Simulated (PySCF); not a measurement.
Al₂Br₂H₄, neutral, multiplicity 1.

```xyz
8

Al     1.7252     0.0000     0.0143
Al    -1.7252     0.0000     0.0143
Br     0.0000     1.7953    -0.0066
H      2.4367     0.0000    -1.3873
H      2.4012     0.0000     1.4333
Br     0.0000    -1.7953    -0.0066
H     -2.4367     0.0000    -1.3873
H     -2.4012     0.0000     1.4333
```
Charge 0, spin multiplicity 1.

Geometry: B3LYP-D3(BJ)/def2-SVP. The isomer is the one that the SMILES or the coordinates give; other isomers of the formula were not compared.

The numbers are results of PySCF with PBE/pcSseg-1, not measurements. Non-relativistic, no solvent.

Computed absolute GIAO shielding of each atom: isotropic value and principal components (ppm):
```tsv
atom	σ(iso)	σ11	σ22	σ33	span
Al1	388.5	329.0	357.3	479.1	150.1
Al2	388.5	329.0	357.3	479.1	150.1
Br3	2616.6	2347.1	2711.6	2791.1	444.0
H4	26.1	22.6	23.7	31.8	9.2
H5	26.0	22.6	23.7	31.8	9.2
Br6	2616.6	2347.1	2711.6	2791.1	444.0
H7	26.1	22.6	23.7	31.8	9.2
H8	26.0	22.6	23.7	31.8	9.2
```
